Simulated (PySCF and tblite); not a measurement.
Results of a calculation; reference values are marked as such.
**Dynamics report: rotation**

System: GaH2(NMe2), with the starting minimum (Å):

```
 1 Ga    0.955    1.635   -0.001
 2 H     1.728    1.978   -1.317
 3 H     0.870    2.479    1.312
 4 N     0.032    0.061   -0.003
 5 C    -0.731   -0.410    1.123
 6 C     0.003   -0.837   -1.128
 7 H    -1.800   -0.551    0.867
 8 H    -0.679    0.304    1.959
 9 H    -0.359   -1.387    1.493
10 H     0.599   -0.440   -1.963
11 H     0.410   -1.835   -0.869
12 H    -1.029   -0.999   -1.499
```

Motion: rotation about the Ga1–N4 bond (torsion H–Ga1–N4–C5 from 180° to 360°, rising). Level: BHandHLYP/pcSseg-1 + D3(BJ) on PBE0-D3(BJ)/def2-SVP stationary points, with GFN2-xTB thermal terms. Rate constants are transition-state-theory values, counting equivalent paths, without tunnelling. Run with tblite and PySCF.

```tsv
point	symmetry	E(GFN2) kcal/mol	E(DFT) kcal/mol	ZPE change kcal/mol	lowest mode cm⁻¹	dipole D
start	C2v	0.0	0.0	0.00	168	0.74
saddle	Cs	6.4	15.6	-0.76	160i	0.43
end	C2v	0.0	0.0	0.00	168	0.74
```

| Property | Result |
| --- | --- |
| Electronic barrier | 15.6 kcal/mol |
| Barrier with zero-point energy | 14.8 kcal/mol |
| ΔH‡ (298 K) | 14.6 kcal/mol |
| ΔS‡ (298 K, symmetry apart) | -1.0 cal/(mol K) |
| Paths | 4 equivalent paths |
| End point | the same structure with atoms interchanged, or its mirror image |
| Mean lifetime of the start against this motion at 298 K | 3.4 ms |
| Cost | 58 s on 1 thread of AMD EPYC 9R45 96-Core, shared host (rough), peak memory 0.77 GiB, launched as `OMP_NUM_THREADS=1 python ens_run.py task.json out` |

| T/K | ΔG‡ kcal/mol | k s⁻¹ |
| --- | --- | --- |
| 150 | 14.8 | 3.4×10⁻⁹ |
| 200 | 14.8 | 0.0011 |
| 250 | 14.9 | 2.1 |
| 298 | 14.9 | 292 |
| 350 | 15.0 | 1.3×10⁴ |
| 400 | 15.1 | 2×10⁵ |
| 500 | 15.3 | 8.8×10⁶ |

ΔG and ΔG‡ leave out symmetry numbers and mirror images; rates count paths: 4 out.

Spin–orbit effects of heavy atoms on shieldings are missing.
